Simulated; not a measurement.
Species: the europium ion Eu3+. Configuration: [Xe] 4f6. All-electron calculation, Dirac Kohn-Sham, HCTH/407, spin-unpolarised, spherical densities, finite nucleus; open shells fill j = l - 1/2 first; Fermi nuclear charge, rms radius 5.1115 fm. Program: a radial shooting solver on a logarithmic mesh with Libxc functionals.

Spin-orbit splittings of the eigenvalues, e(l+1/2) - e(l-1/2), with zeta = 2 splitting/(2l+1) and mean radii in bohr:

| shell | occ. | splitting (eV) | zeta (eV) | <r> j=l-1/2 | <r> j=l+1/2 |
|---|---|---|---|---|---|
| 2p | 6 | 647.9 | 432.0 | 0.07906 | 0.08579 |
| 3p | 6 | 132.3 | 88.17 | 0.2387 | 0.2515 |
| 3d | 10 | 28.84 | 11.54 | 0.2233 | 0.2273 |
| 4p | 6 | 29.34 | 19.56 | 0.5776 | 0.6066 |
| 4d | 10 | 5.303 | 2.121 | 0.6442 | 0.6545 |
| 4f | 6 | 0.6910 | 0.1974 | 0.8641 | 0.8744 |
| 5p | 6 | 4.262 | 2.842 | 1.493 | 1.575 |

Time and hardware: the calculation behind this took 0.21 s of wall time on one thread (processor not recorded).
